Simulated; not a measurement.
Program: an electronic-structure code. Geometries: PBE0-D4/def2-TZVP. ΔE: electronic, gas phase. CBS: MP2 limit from def2 TZ/QZ plus the TZ coupled-cluster correction, frozen cores. This one scheme is used for every species. DFT in def2-TZVPP. Each species was taken in one conformer, which may not be the lowest.

`CBC` + `COBCl` → `CBBOC` + `CCl`  (formal exchange of groups at a B–C bond)

```
      level  ΔE (kcal/mol)
LDA (SPW92)           48.2
  r2SCAN-D4           48.4
```

Question: What does CCSD(T)/CBS give? (Estimate.)

Answer: the program gave: +47.3 kcal/mol. The listed levels differ from it by 0.9, 1.1 kcal/mol.

Question: What do rigid-rotor, harmonic-oscillator terms from PBE0-D4/def2-TZVP frequencies (298.15 K, 1 bar) make of the CCSD(T)/CBS value? (Estimate.)

Answer: Computed: ΔZPE = +0.1 kcal/mol, ΔH = +47.5 kcal/mol, ΔS = 2 J/(mol·K), ΔG = +47.4 kcal/mol.

Largest T1 diagnostic among the species: 0.013.

At CCSD(T), def2-SVP lies +4.2 kcal/mol from the extrapolated value and def2-TZVPP +0.4 kcal/mol. Leaving LDA and LC-ωPBE aside and taking each functional with its dispersion term where it has one, the values, not all of them listed here, spread over 3.9 kcal/mol, from revPBE-D4 to r2SCAN0-D4. LDA lies +2.2 kcal/mol from PBE without D4. From PBE to PBE0 (25 % exact exchange), in def2-TZVPP and without D4, ΔE moves by +1.1 kcal/mol.

CCSD(T)/CBS has its own doubt, a few kJ/mol and more with outer-core shells, so smaller differences from it don't rank the levels.

Wall times of runs on species here (5 to 13 atoms): revPBE-D4/def2-TZVPP single point (4 runs), 1.1 to 2.7 s each; PBE0-D4/def2-TZVPP single point (4 runs), 1.3 to 3 s each; r2SCAN0-D4/def2-TZVPP single point (4 runs), 2.6 to 4.7 s each; PBE0-D4/def2-TZVP vibrational analysis (4 runs), 16 s to 2.5 min each. They ran on 2 to 4 threads of Arm Neoverse V1 (where recorded). Some hosts were shared, and the program was a development build.
